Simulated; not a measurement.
CH9BSSi2 can be A, `B[SiH](S)[SiH2]C`, or B, `[SiH3]BCS[SiH3]`.

Computed with an electronic-structure code on PBE0-D4/def2-TZVP structures; ΔE is electronic, products minus reactants. CCSD(T)/CBS adds triple-zeta CCSD(T) − MP2 to the extrapolated MP2 energy (def2 sets, frozen cores). Functionals use def2-TZVPP. B3LYP here is the variant with VWN-RPA as its local correlation; programs differ in this. One conformer a species, not always the lowest.

A:

Z-matrix (Å, degrees):
```
Si
S 1 2.161
Si 1 2.361 2 108.6
B 1 1.987 2 114.9 3 117.3
H 1 1.488 2 104.4 3 -116.3
H 2 1.344 1 94.3 3 -75.8
C 3 1.876 1 109.7 2 49.0
H 3 1.490 1 107.7 2 -71.3
H 3 1.492 1 110.6 2 171.1
H 4 1.197 1 121.2 2 -31.1
H 4 1.196 1 120.5 2 155.6
H 7 1.092 3 111.1 1 63.0
H 7 1.092 3 110.2 1 -57.0
H 7 1.092 3 110.8 1 -176.7
```

B:

Z-matrix (Å, degrees):
```
Si
B 1 2.020
H 1 1.492 2 108.4
H 1 1.488 2 112.7 3 119.7
H 1 1.489 2 111.0 3 -118.4
C 2 1.555 1 124.1 3 63.3
H 2 1.200 1 120.8 3 -112.6
S 6 1.819 2 115.8 1 11.5
H 6 1.096 2 111.1 1 139.1
H 6 1.103 2 103.3 1 -108.6
Si 8 2.126 6 99.4 2 -170.1
H 11 1.488 8 111.0 6 -60.5
H 11 1.483 8 106.8 6 179.4
H 11 1.488 8 110.7 6 59.3
```

(1) Which is lower in electronic energy at CCSD(T)/CBS, and by how much? (Estimate.)

(2) Give E(B) − E(A) in kcal/mol with PBE0-D4, CCSD(T)/def2-TZVPP, CCSD/def2-TZVPP, B3LYP-D4, B3LYP, PBE-D4, r2SCAN-D4. (An estimate is asked.)

Largest T1 diagnostic: 0.013.

Results:

(1) The program gave: A, by 12.9 kcal/mol.

(2) The program gave: PBE0-D4 14.5, CCSD(T)/def2-TZVPP 13.0, CCSD/def2-TZVPP 12.8, B3LYP-D4 12.9, B3LYP 12.5, PBE-D4 14.7, r2SCAN-D4 14.2. None reverses the order clearly.

In def2-TZVPP, CCSD(T) changes the Hartree–Fock value by +2.1 kcal/mol (the triples alone add +0.1 kcal/mol) and MP2 changes it by +1.5 kcal/mol.

Wall times of runs on species here (14 atoms): PBE-D4/def2-TZVPP single point (2 runs), 4.1 to 4.2 s each; PBE0-D4/def2-TZVPP single point (2 runs), 5.5 to 6 s each; r2SCAN-D4/def2-TZVPP single point (2 runs), 7.5 to 8 s each; B3LYP-D4/def2-TZVPP single point (2 runs), 9 to 9.5 s each; PBE0-D4/def2-TZVP relaxation (2 runs), 64 s to 2.1 min each; CCSD(T)/def2-TZVPP single point (2 runs), 17 to 19 min each. They ran on 4 threads of Arm Neoverse V1. The hosts were shared with other jobs. The program was a development build.
